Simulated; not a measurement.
Results of a calculation; reference values are marked as such.
Np XLV, configuration [Kr] 4d10 4f3 (the NIST ground configuration). Code: a radial shooting solver on a logarithmic mesh with Libxc functionals. Model: scalar-relativistic Kohn-Sham, XLYP, spin-polarised, spherical densities, point nucleus; open shells are filled with parallel spins first (spin-orbit coupling, left out, can overturn this in heavy ions).

X-ray form factor f0, the Fourier transform of the density (f0(0) = 49):

sin(theta)/lambda (1/angstrom)  f0 (electrons)
0.05                                    48.948
0.1                                     48.794
0.15                                    48.539
0.2                                     48.185
0.25                                    47.735
0.3                                     47.194
0.4                                     45.860
0.5                                     44.228
0.6                                     42.357
0.8                                     38.137
1                                       33.688
1.25                                    28.428
1.5                                     23.981
2                                       18.004

The run behind this took 0.21 s of wall time on one thread (processor not recorded).
